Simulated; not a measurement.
Isolated molecules relaxed with PBE0-D4/def2-TZVP; ΔE leaves out vibrations. CCSD(T)/CBS adds triple-zeta CCSD(T) − MP2 to the extrapolated MP2 energy (def2 sets, frozen cores). This one scheme is used for every species. Functionals use def2-TZVPP. B3LYP here is the variant with VWN-RPA as its local correlation; programs differ in this. HSE06 is defined as in plane-wave codes. def2 core potentials past Kr. For In outer-core shells are correlated without core-valence functions, which leaves a few kJ/mol of doubt a bond. Each species was taken in one conformer, which may not be the lowest.

Reaction (hydrogenolysis of the In–O bond): `CC[O][In]([F])[F]` + H₂ → `[F][InH][F]` + ethanol

| level | ΔE (kJ/mol) | difference from CCSD(T)/CBS |
| --- | --- | --- |
| LDA (SPW92) | -27.8 | -18.0 |
| PBE-D4 | -15.7 | -5.9 |
| revPBE-D4 | -11.3 | -1.5 |
| BLYP-D4 | -7.5 | 2.3 |
| r2SCAN-D4 | -14.5 | -4.7 |
| B97M-V | -21.9 | -12.1 |
| PBE0-D4 | -26.6 | -16.8 |
| B3LYP-D4 | -18.3 | -8.5 |
| r2SCAN0-D4 | -25.6 | -15.8 |
| HSE06-D4 | -26.6 | -16.8 |
| BHLYP-D4 | -26.2 | -16.4 |
| CAM-B3LYP-D4 | -24.8 | -15.0 |
| ωB97X-V | -21.3 | -11.5 |
| ωB97M-V | -24.1 | -14.3 |
| B2PLYP | -19.1 | -9.3 |
| PBE-QIDH | -24.5 | -14.7 |
| PBE | -22.4 | -12.6 |
| revPBE | -23.7 | -13.9 |
| BLYP | -20.7 | -10.9 |
| PBE0 | -32.6 | -22.8 |
| B3LYP | -29.2 | -19.4 |
| r2SCANh | -21.3 | -11.5 |
| r2SCAN0 | -27.9 | -18.1 |
| HSE06 | -32.4 | -22.6 |
| BHLYP | -36.7 | -26.9 |
| LC-ωPBE | -30.2 | -20.4 |
| RPA@PBE/def2-TZVPP | -14.4 | -4.6 |
| HF/def2-SVP | -47.2 | -37.4 |
| MP2/def2-SVP | -1.6 | 8.2 |
| CCSD/def2-SVP | -17.6 | -7.8 |
| CCSD(T)/def2-SVP | -11.6 | -1.8 |
| HF/def2-TZVPP | -44.9 | -35.1 |
| MP2/def2-TZVPP | -8.6 | 1.2 |
| SCS-MP2/def2-TZVPP | -13.0 | -3.2 |
| CCSD/def2-TZVPP | -24.1 | -14.3 |
| CCSD(T)/def2-TZVPP | -16.1 | -6.3 |
| HF/def2-QZVPP | -43.6 | -33.8 |
| MP2/def2-QZVPP | -4.6 | 5.2 |
| SCS-MP2/def2-QZVPP | -9.3 | 0.5 |
| HF/CBS(def2) | -43.5 | -33.7 |
| CCSD(T)/CBS | -9.8 | 0 |

Largest T1 diagnostic among the species: 0.017.

The D4 term adds +10.9 kJ/mol with B3LYP and +6.0 kJ/mol with PBE0; it sums over pairs of atoms, weighted by their polarisabilities, and B3LYP, whose exchange is more repulsive, gets the larger term. From r2SCAN to r2SCAN0 (25 % exact exchange), in def2-TZVPP and without D4, ΔE moves by −11.5 kJ/mol.

CCSD(T)/CBS has its own doubt, a few kJ/mol and more with outer-core shells, so smaller differences from it don't rank the levels.

Wall-clock times of runs on species here (2 to 11 atoms): CCSD(T)/def2-QZVPP single point, 0.15 s on 2 threads; PBE-D4/def2-TZVPP single point (4 runs), 0.1 to 3.2 s each on 2 to 4 threads; HSE06-D4/def2-TZVPP single point, 2.6 s on 2 threads; r2SCAN-D4/def2-TZVPP single point (4 runs), 0.2 to 6.5 s each on 2 to 4 threads; wB97M-V/def2-TZVPP single point (4 runs), 0.15 to 14 s each on 2 to 4 threads; PBE0-D4/def2-TZVP vibrational analysis (4 runs), 0.15 s to 3.6 min each on 2 to 4 threads. The processor was Arm Neoverse V2 (where recorded). Some hosts were shared, and the program was a development build.
